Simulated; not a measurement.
The numbers below are computed, except where a source is named.
Species: Re4+. Configuration: [Xe] 4f14 5d3.

Level of theory: Dirac Kohn-Sham, B86b exchange with PBE correlation, spin-unpolarised, spherical densities, finite nucleus; open shells fill j = l - 1/2 first; Fermi nuclear charge, rms radius 5.3698 fm (a radial shooting solver on a logarithmic mesh with Libxc functionals).

Energy parts (Ry):
total: -33425.8241
kinetic: 37781.7670
electron-nucleus: -83373.2854
Hartree: 12831.3598
exchange-correlation: -665.6654

Orbitals (lengths in bohr, moments of r in powers of bohr):
| orbital | occ. | eigenvalue (Ry) | <r> |
|---|---|---|---|
| 1s1/2 | 2 | -5261.237 | 0.01804 |
| 2s1/2 | 2 | -914.3048 | 0.07559 |
| 2p1/2 | 2 | -875.1819 | 0.06246 |
| 2p3/2 | 4 | -769.3546 | 0.07053 |
| 3s1/2 | 2 | -214.1742 | 0.1969 |
| 3p1/2 | 2 | -196.6674 | 0.1869 |
| 3p3/2 | 4 | -173.6845 | 0.2019 |
| 3d3/2 | 4 | -144.2179 | 0.1765 |
| 3d5/2 | 6 | -139.2290 | 0.1811 |
| 4s1/2 | 2 | -47.27481 | 0.4405 |
| 4p1/2 | 2 | -39.96184 | 0.4450 |
| 4p3/2 | 4 | -34.60148 | 0.4784 |
| 4d3/2 | 4 | -22.58078 | 0.4934 |
| 4d5/2 | 6 | -21.59026 | 0.5047 |
| 4f5/2 | 6 | -6.46060 | 0.5742 |
| 4f7/2 | 8 | -6.27551 | 0.5828 |
| 5s1/2 | 2 | -9.47169 | 1.030 |
| 5p1/2 | 2 | -7.23756 | 1.122 |
| 5p3/2 | 4 | -6.40378 | 1.214 |
| 5d3/2 | 3 | -3.40493 | 1.580 |
| 5d5/2 | 0 | -3.31444 | 1.618 |
| 6s1/2 | 0 | -2.89778 | 2.392 |
| 6p1/2 | 0 | -2.33345 | 2.708 |
| 6p3/2 | 0 | -2.18558 | 2.873 |

The highest occupied level is 5d3/2 at -46.326 eV. The density falls to 0.001 e/bohr^3 at r = 3.16 bohr. The electron density at the nucleus is 1.547e+06 e/bohr^3.

The calculation behind this took 0.23 s of wall time on one thread of Arm Neoverse N1. The host was shared with other jobs, which can slow a run.
